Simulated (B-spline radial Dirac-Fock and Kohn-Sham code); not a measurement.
Ac⁵⁺: non-radiative channels of the 3d5/2 vacancy

System: the Ac⁵⁺ ion, [Xe] 4f14 5d10 6s2 6p4.

Model: a relativistic independent-particle model: LDA orbitals of the hole state, radiative multipoles to third order, Auger rates from the Coulomb interaction with a continuum orbital, Dirac-Fock energies. Program: a radial atomic solver. Kinetic energies are configuration averages from the vacuum level; the two-hole energies are estimated from single-hole states.

| transition | kinetic energy (eV) | width (meV) | share (%) |
| --- | --- | --- | --- |
| M5-N1N5 | 1200.5 | 109 | 3.4 |
| M5-N2N5 | 1354.1 | 111 | 3.4 |
| M5-N1N7 | 1536.2 | 55.8 | 1.7 |
| M5-N3N5 | 1549.9 | 163 | 5.0 |
| M5-N2N7 | 1690.6 | 32.7 | 1.0 |
| M5-N4N5 | 1795.5 | 233 | 7.2 |
| M5-N5N5 | 1831.9 | 258 | 8.0 |
| M5-N4N7 | 2132.5 | 138 | 4.2 |
| M5-N5N6 | 2159.8 | 214 | 6.6 |
| M5-N5N7 | 2170.7 | 346 | 10.7 |
| M5-N5O3 | – | 36.2 | 1.1 |
| M5-N5O4 | 2410.1 | 40.8 | 1.3 |
| M5-N5O5 | 2417.1 | 77.1 | 2.4 |
| M5-N6N7 | 2496.2 | 592 | 18.2 |
| M5-N7N7 | 2505.8 | 405 | 12.5 |
| M5-N7O5 | 2754.3 | 48.0 | 1.5 |

A dash stands for an energy that rests on an unreliable hole state.

The listed channels hold 88 % of the non-radiative rate. Summed by principal shells, of 3.24 eV in all: MNN 85.8 %, MNO 12.9 %, MOO 0.7 %, MNP 0.6 %.

Values without a named source are computed, but for edge energies of neutral atoms, which are taken from tables.
